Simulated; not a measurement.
Tb III, configuration [Xe] 4f9. Calculated with a radial shooting solver on a logarithmic mesh with Libxc functionals: scalar-relativistic Kohn-Sham, BLYP, spin-polarised, spherical densities, finite nucleus; open shells are filled with parallel spins first (spin-orbit coupling, left out, can overturn this in heavy ions); Fermi nuclear charge, rms radius 5.06 fm.

Local quantities along the radius. ELF = 1/(1 + alpha^2) is the electron localisation function; alpha = (tau - tau_W)/tau_unif compares the Pauli kinetic energy density with that of the uniform gas (summed over spins). tau is taken from the large components.

```
   r/bohr * ELF (the largest magnitude, 0.999, reaches the edge; | marks zero)
 0.001413 |                                                      *
 0.001645 |                                                      *
 0.001915 |                                                      *
 0.002229 |                                                      *
 0.002595 |                                                      *
 0.003021 |                                                      *
 0.003517 |                                                      *
 0.004095 |                                                      *
 0.004767 |                                                      *
 0.005549 |                                                      *
  0.00646 |                                                      *
 0.007521 |                                                      *
 0.008686 |                                                     *
  0.01011 |                                                     *
  0.01177 |                                                    *
   0.0137 |                                                   *
  0.01595 |                                               *
  0.01857 |                                         *
  0.02162 |                                *
  0.02517 |                       *
   0.0293 |                  *
  0.03411 |                  *
  0.03971 |                      *
  0.04623 |                              *
  0.05382 |                                     *
  0.06266 |                                        *
  0.07294 |                                       *
  0.08492 |                                 *
  0.09886 |                        *
   0.1151 |                  *
    0.134 |                    *
    0.156 |                             *
   0.1816 |                                     *
   0.2114 |                                        *
   0.2461 |                                   *
   0.2865 |                      *
   0.3335 |            *
   0.3883 |                 *
    0.452 |                               *
   0.5262 |                                      *
   0.6126 |                                      *
   0.7131 |                               *
   0.8302 |                      *
   0.9665 |                 *
    1.116 |                    *
    1.299 |                           *
    1.513 |                                 *
    1.761 |                                *
     2.05 |                          *
    2.387 |               *
    2.779 |     *
    3.235 |*
    3.766 *
    4.384 *
    5.103 *
    5.941 *
    6.917 *
```

On this mesh the ELF has minima near r = 0.034, 0.12, 0.33, 0.97 bohr, which separate the shells, and maxima near 0.063 (0.74), 0.21 (0.74), 0.53 (0.72), 1.5 (0.61).

Timing: the run behind this took 0.29 s (wall time) on one thread of Intel Xeon Platinum 8375C. The host was shared with other jobs, which can slow a run.
